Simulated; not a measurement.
Program: an electronic-structure code. Geometries: PBE0-D4/def2-TZVP. ΔE: electronic, gas phase. CCSD(T)/CBS adds triple-zeta CCSD(T) − MP2 to the extrapolated MP2 energy (def2 sets, frozen cores). This one scheme is used for every species. Functionals use def2-TZVPP. For Ga outer-core shells are correlated without core-valence functions, which leaves a few kJ/mol of doubt a bond. Scalar relativity is left out up to krypton. Close contacts that the SMILES don't draw, and that count in the energies: Ga···Cl 2.52 Å in `B[CH](Cl)[GaH2]`.

`B[CH](Cl)[GaH2]` + PH₃ → `[PH2][GaH2]` + `BCCl`  (ligand exchange at a Ga–C bond)

```json
{"level": "LDA (SPW92)", "ΔE (kJ/mol)": "10.9"}
{"level": "PBE0-D4", "ΔE (kJ/mol)": "-11.2"}
{"level": "CAM-B3LYP-D4", "ΔE (kJ/mol)": "-14.6"}
{"level": "PBE", "ΔE (kJ/mol)": "-7.1"}
```

What does CCSD(T)/CBS give? (Estimate.)

Computed: -5.3 kJ/mol. The listed levels differ from it by 16.2, -5.9, -9.3, -1.8 kJ/mol.

Largest T1 diagnostic among the species: 0.014.

From PBE to PBE0 (25 % exact exchange), in def2-TZVPP and without D4, ΔE moves by −7.6 kJ/mol. Leaving LDA and LC-ωPBE aside and taking each functional with its dispersion term where it has one, the values, not all of them listed here, spread over 17.6 kJ/mol, from BHLYP-D4 to PBE-D4. LDA lies +18.1 kJ/mol from PBE without D4. In def2-TZVPP, CCSD(T) changes the Hartree–Fock value by +41.2 kJ/mol (the triples alone add +7.4 kJ/mol) and MP2 changes it by +44.5 kJ/mol.

CCSD(T)/CBS has its own doubt, a few kJ/mol and more with outer-core shells, so smaller differences from it don't rank the levels.

Wall-clock times of runs on species here (4 to 9 atoms): PBE-D4/def2-TZVPP single point (4 runs), 0.7 to 12 s each; CAM-B3LYP-D4/def2-TZVPP single point (4 runs), 0.75 to 10 s each; B3LYP-D4/def2-TZVPP single point (4 runs), 0.85 to 11 s each; PBE0-D4/def2-TZVP vibrational analysis (4 runs), 8.5 s to 4.1 min each. They ran on 2 to 4 threads of Arm Neoverse N1 or Arm Neoverse V1 (where recorded). Some hosts were shared with other jobs. The program was a development build.
